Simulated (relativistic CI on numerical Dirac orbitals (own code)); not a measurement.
Calculated levels, Rn XLII

Computed by Dirac-Coulomb-Breit CI, KLI orbitals optimised for each configuration, a model potential for QED, unscaled Slater integrals (own radial code, finite nucleus).

CI space (outside the closed core [Ar] 3d10): 4s2 4p6 4d9, 4s2 4p6 4d8 4f, 4s2 4p5 4d10, 4s 4p6 4d10, 4s2 4p5 4d9 4f, 4s 4p6 4d9 4f, 4s2 4p6 4d8 5s, 4s2 4p6 4d7 4f 5s, 4s2 4p6 4d8 5p, 4s2 4p5 4d9 5s, 4s2 4p6 4d8 5f, 4s2 4p6 4d7 5s 5p, 4p6 4d10 4f, 4s2 4p5 4d9 5d, 4s 4p6 4d9 5s, 4s2 4p6 4d8 6p, 4p6 4d10 5p, 4p6 4d9 4f2, 4p6 4d8 4f3, 4p5 4d10 4f2, 4p5 4d9 4f3, 4p6 4d8 4f2 5s, 4p6 4d10 5s, 4p5 4d10 4f 5s, 4p6 4d9 5s2, 4p6 4d8 4f 5s2, 4p5 4d10 5s2, 4p5 4d9 4f 5s2. Double excitations out of closed p, d and f shells are left out; levels of such configurations are missing from the list, as are those of other unlisted configurations, and high levels can miss mixing partners. These lack a partner that the ground configuration has and come out too high: 4s2 4p6 4d8 5p, 4s2 4p5 4d9 5s, 4s2 4p6 4d8 5f, 4s2 4p5 4d9 5d, 4s2 4p6 4d8 6p.

The lowest level is 4s2 4p6 4d9 2D_5/2, with 100 % of that term; Hund's rules for 4s2 4p6 4d9 give 2D with J = 5/2, in agreement.

```csv
No.,Configuration,Term,J,E (cm⁻¹),%,Next component (%),Landé g
1,4s2 4p6 4d9,2D,5/2,0,100,,1.194
2,4s2 4p6 4d9,2D,3/2,308156,100,,0.793
3,4s2 4p5 4d10,2P°,3/2,2006097,31,23 4s2 4p6 4d8 4f 4P°,1.442
4,4s2 4p6 4d8 4f,4F°,5/2,2012212,29,27 2F°,1.136
5,4s2 4p6 4d8 4f,4F°,7/2,2027877,46,17 4D°,1.180
6,4s2 4p6 4d8 4f,2I°,13/2,2055892,42,34 4I°,1.071
7,4s2 4p6 4d8 4f,2F°,5/2,2060459,37,21 4D°,1.124
8,4s2 4p6 4d8 4f,4G°,9/2,2061107,36,26 4F°,1.141
9,4s2 4p5 4d10,2P°,3/2,2062087,39,17 4s2 4p6 4d8 4f 4D°,1.256
10,4s2 4p6 4d8 4f,4H°,11/2,2076336,40,25 2H°,1.110
11,4s2 4p6 4d8 4f,2G°,7/2,2094382,30,23 4F°,1.110
12,4s2 4p6 4d8 4f,2D°,3/2,2101407,48,18 4D°,0.938
13,4s2 4p6 4d8 4f,4I°,15/2,2117772,85,15 2K°,1.174
14,4s2 4p6 4d8 4f,2P°,1/2,2119016,46,29 2S°,1.259
15,4s2 4p6 4d8 4f,2H°,9/2,2120751,37,25 2G°,1.055
16,4s2 4p6 4d8 4f,2G°,9/2,2128440,50,19 4F°,1.108
17,4s2 4p6 4d8 4f,2P°,1/2,2131090,51,44 4D°,0.445
18,4s2 4p6 4d8 4f,4H°,13/2,2138913,70,27 2I°,1.177
19,4s2 4p6 4d8 4f,2F°,7/2,2158821,45,24 2G°,1.107
20,4s2 4p6 4d8 4f,2H°,11/2,2164435,45,44 4G°,1.151
21,4s2 4p6 4d8 4f,2F°,5/2,2183067,39,21 2D°,1.016
22,4s2 4p6 4d8 4f,2G°,9/2,2200909,43,36 4F°,1.142
23,4s2 4p6 4d8 4f,4G°,11/2,2222926,48,41 2H°,1.156
24,4s2 4p6 4d8 4f,2D°,3/2,2223784,21,19 2P°,1.334
25,4s2 4p6 4d8 4f,2D°,5/2,2230685,33,33 2F°,1.015
26,4s2 4p6 4d8 4f,2P°,3/2,2237727,37,31 2D°,1.184
27,4s2 4p6 4d8 4f,4G°,7/2,2247285,34,24 2G°,1.061
28,4s2 4p6 4d8 4f,4F°,5/2,2257205,27,21 2F°,1.100
29,4s2 4p6 4d8 4f,2F°,7/2,2290699,45,26 4D°,1.153
30,4s2 4p6 4d8 4f,4F°,3/2,2300980,78,15 2D°,0.520
31,4s2 4p6 4d8 4f,4D°,1/2,2327920,47,28 4P°,1.128
32,4s2 4p6 4d8 4f,4F°,5/2,2332703,38,25 4G°,0.902
33,4s2 4p6 4d8 4f,4D°,3/2,2351575,39,30 2P°,1.091
34,4s2 4p6 4d8 4f,4I°,11/2,2352329,61,23 2I°,0.971
35,4s2 4p6 4d8 4f,4H°,9/2,2357248,44,35 2G°,1.020
36,4s2 4p6 4d8 4f,4H°,7/2,2363414,32,21 4G°,0.931
37,4s2 4p6 4d8 4f,2K°,13/2,2375517,79,11 2I°,0.961
38,4s2 4p6 4d8 4f,2G°,9/2,2392036,34,23 4I°,1.003
39,4s2 4p6 4d8 4f,2D°,5/2,2393152,42,26 4F°,1.071
40,4s2 4p6 4d8 4f,4D°,1/2,2398396,55,37 4P°,1.038
41,4s2 4p6 4d8 4f,2F°,7/2,2411565,48,25 2G°,1.096
42,4s2 4p6 4d8 4f,4F°,9/2,2412118,40,39 4G°,1.190
43,4s2 4p6 4d8 4f,2S°,1/2,2425941,37,37 2P°,1.252
44,4s2 4p6 4d8 4f,4I°,13/2,2428238,53,32 2I°,1.110
45,4s2 4p6 4d8 4f,2G°,7/2,2432709,30,25 4F°,1.044
```

Energies count from the lowest computed level; ° marks odd parity.

The mean weight of the leading LS term, summed over parents, in these 45 levels is 47 %, and that of the leading jj configuration (from the same eigenvectors) 85 %, so jj coupling describes them better and the LS labels are nominal.

At this charge energies of transitions that change n are usually good to better than 1 %, and those within a shell (Δn = 0) to a few per cent.

LS names give the leading component of a level, which can be under half, so a name can repeat, a term be missing and a line seem to break the LS rules.

Cost: the calculation behind this needed 5.7 s of wall time on one thread of Intel Xeon 6975P-C (Granite Rapids). The host was shared, so the time is rough.
